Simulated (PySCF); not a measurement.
PySCF input file for Al(F)2(OH)(HOMe) (CH5AlF2O2), SMILES CO.[OH][Al]([F])[F] (of its parts, which are bonded in the computed structure), neutral, multiplicity 1, C-PCM-B3LYP/def2-SVP. Geometry: TPSSh-D3(BJ)/def2-SVP. The structure was generated by enumeration; whether it is a known compound was not checked. Other conformers were not sampled.

```python
import numpy as np
from pyscf import gto, scf, dft
from pyscf.solvent import pcm

mol = gto.M(
    atom='''
    Al    0.17849303    0.58088201   -0.18600168
    F     1.77679522    1.03516744    0.00566045
    F    -0.83730883    1.02537479    1.07488066
    O    -0.47275973    0.42171152   -1.77602649
    H    -0.32146692    1.01863827   -2.51523184
    C    -0.68183202   -1.97554108    1.06604191
    O     0.03679446   -1.34006660   -0.01362638
    H    -1.73626785   -1.66787459    1.06267490
    H    -0.20636598   -1.63924399    1.99327220
    H    -0.58419717   -3.06459746    0.96436983
    H    -0.34877470   -1.54318137   -0.89096168
    ''',
    basis='def2-SVP',
    charge=0,
    spin=0,
    max_memory=1600,
    verbose=3,
)
mf = dft.RKS(mol, xc='b3lyp').density_fit(auxbasis='def2-universal-jkfit')
mf.grids.level = 3
mf.conv_tol = 1e-9
mf.max_cycle = 100
mf.kernel()
res = {}
for name, eps in {'water': 78.355, 'n-hexane': 1.8819, '1-octanol': 9.8629}.items():
    s = mf.PCM()
    s.with_solvent.method, s.with_solvent.eps, s.with_solvent.lebedev_order = 'C-PCM', eps, 29
    s.kernel(mf.make_rdm1())
    res[name] = (s.e_tot, eps, s.dip_moment(), s.mo_energy, s.converged)
    print(f'{name}: electrostatic solvation free energy {(s.e_tot - mf.e_tot) * 627.509474:.3f} kcal/mol')
```

Log of the run:

```
converged SCF energy = -633.553325680853

WARN: PCM is an experimental feature. It is still in testing.
Features and APIs may be changed in the future.

converged SCF energy = -633.57417095718
Dipole moment(X, Y, Z, Debye): -1.84471, -4.47304, -1.27086
water: electrostatic solvation free energy -13.081 kcal/mol

WARN: PCM is an experimental feature. It is still in testing.
Features and APIs may be changed in the future.

converged SCF energy = -633.562862699748
Dipole moment(X, Y, Z, Debye): -1.73923, -4.20780, -1.11536
n-hexane: electrostatic solvation free energy -5.985 kcal/mol

WARN: PCM is an experimental feature. It is still in testing.
Features and APIs may be changed in the future.

converged SCF energy = -633.5721772072
Dipole moment(X, Y, Z, Debye): -1.82566, -4.42483, -1.24167
1-octanol: electrostatic solvation free energy -11.830 kcal/mol
```

The run converged.

Cost: very roughly 80 core-seconds.
